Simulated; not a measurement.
Input (HSE06/def2-TZVPD):

Input:
```yaml
crystal:
  periodic: [false, false, false]
  atoms:
    - {symbol: C, position_ang: [-1.09455218, -0.09114862, -0.01737528]}
    - {symbol: Si, position_ang: [0.61143944, -0.03857235, 0.00849089]}
    - {symbol: H, position_ang: [-1.66910789, 0.83060455, -0.01332855]}
    - {symbol: H, position_ang: [-1.66876893, -1.00704325, -0.03827929]}
    - {symbol: H, position_ang: [1.34503774, 1.26334325, 0.03698700]}
basis:
  gaussian:
    orbitals: def2-TZVPD
hamiltonian:
  xc: {name: HSE06}
magnetization: {spin_polarized: true, initial_magnetization: 1}
output: {forces: true}
```

Output:

```
Functional definition: HSE06
integrals: 0.03 GiB planned
623 factors; their error is unknown
integrals: 0.06 GiB planned
95 factors; integrals over basis functions are off by at most 1.8e-6 eV
mean field: 0.37 GiB planned
mean field evaluation 1: about -8945.8431 eV, gradient 4.4e1 eV
mean field evaluation 2: about -8908.5406 eV, gradient 7.5e1 eV
mean field evaluation 4: about -8955.9364 eV, gradient 4.4e0 eV
mean field evaluation 8: about -8956.0816 eV, gradient 1.3e-1 eV
mean field evaluation 16: about -8956.0828 eV, gradient 2.5e-3 eV
mean field -8956.08279839 eV, -329.1299721898 hartree, gradient 3.6e-5 eV, S^2 0.778781; 2 other end points of the search recorded, 0 dependent functions left out
the calculation of the forces begins
reference -8956.08283436 eV, -329.1299735118 hartree; 12, 11 occupied and 95, 96 virtual orbitals, 623 factors
Total energy: -8956.08283436 eV, -329.1299735118 hartree
Atom 0 at    -1.094552    -0.091149    -0.017375 Å, force     0.110253     0.008325     0.001739 eV/Å
Atom 1 at     0.611439    -0.038572     0.008491 Å, force    -0.090331    -0.017173    -0.001565 eV/Å
Atom 2 at    -1.669108     0.830605    -0.013329 Å, force    -0.021019     0.049698     0.000365 eV/Å
Atom 3 at    -1.668769    -1.007043    -0.038279 Å, force    -0.025313    -0.063818    -0.001240 eV/Å
Atom 4 at     1.345038     1.263343     0.036987 Å, force     0.026410     0.022969     0.000701 eV/Å
Dipole moment:     0.133612     0.019431     0.002234 e Å
```

It need not be the lowest isomer of its formula.
